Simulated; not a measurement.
`[BH2][AlH][CH2][SiH3]` + `C=C[SiH3]` → `C=C([SiH3])C[SiH3]` + `[BH2][AlH2]` at 298.15 K and 1 bar (formal exchange of groups at a C–Al bond).

Program: an electronic-structure code. Geometries: PBE0-D4/def2-TZVP. ΔE: electronic, gas phase. CBS: MP2 limit from def2 TZ/QZ plus the TZ coupled-cluster correction, frozen cores. This one scheme is used for every species. One conformer a species, not always the lowest.

```
                species  CCSD(T)/CBS energy (Eh)  H − E (kJ/mol)  S (J/(mol·K))
`[BH2][AlH][CH2][SiH3]`               -598.70247           226.5          376.5
            `C=C[SiH3]`               -368.76077           190.7          286.4
   `C=C([SiH3])C[SiH3]`               -698.30281           313.3          372.8
          `[BH2][AlH2]`               -269.14094            97.6          260.4
```

H − E and S are ideal-gas, rigid-rotor, harmonic terms from PBE0-D4/def2-TZVP, for one conformer and one mirror image of each species. 1 Eh = 2625.50 kJ/mol, R = 8.31446 J/(mol·K).

Problem. By hand: ΔE, ΔH, ΔS and ΔG.

Solution. ΔE = (-698.30281) + (-269.14094) − (-598.70247) − (-368.76077) = 0.01949 Eh = 51.2 kJ/mol. Δ(H − E) = 313.3 + 97.6 − 226.5 − 190.7 = -6.3, so ΔH = 44.9 kJ/mol. ΔS = 372.8 + 260.4 − 376.5 − 286.4 = -29.7 J/(mol·K). ΔG = 44.9 − 298.15 × (-29.7)/1000 = 53.8 kJ/mol.

Problem. By hand: the equilibrium constant, and the temperature at which ΔG would vanish if ΔH and ΔS stayed fixed.

Solution. log₁₀ K = −ΔG/(RT ln 10) = -9.4. ΔH and −TΔS have one sign here, so there is no such temperature.

ΔH outweighs TΔS. A doubt of 5 kJ/mol in ΔE shifts log₁₀ K by 0.9 here. Other conformers and mirror images would add mixing entropy, several J/(mol·K) or more a flexible species. Modes under 60 cm⁻¹, often nearly free rotors, make the harmonic entropy too high. These are equilibria of isolated gas molecules and say nothing of rates. Largest T1 diagnostic: 0.011 (customary marks: 0.02 for closed shells, 0.045 for open ones).

Wall times of runs on species here (6 to 15 atoms): PBE0-D4/def2-TZVP relaxation (4 runs), 3.6 to 64 s each; PBE0-D4/def2-TZVP vibrational analysis (4 runs), 16 s to 4.7 min each. They ran on 2 to 4 threads of Arm Neoverse V2 or Intel Xeon Platinum 8488C (where recorded). Some hosts were shared, and the program was a development build.
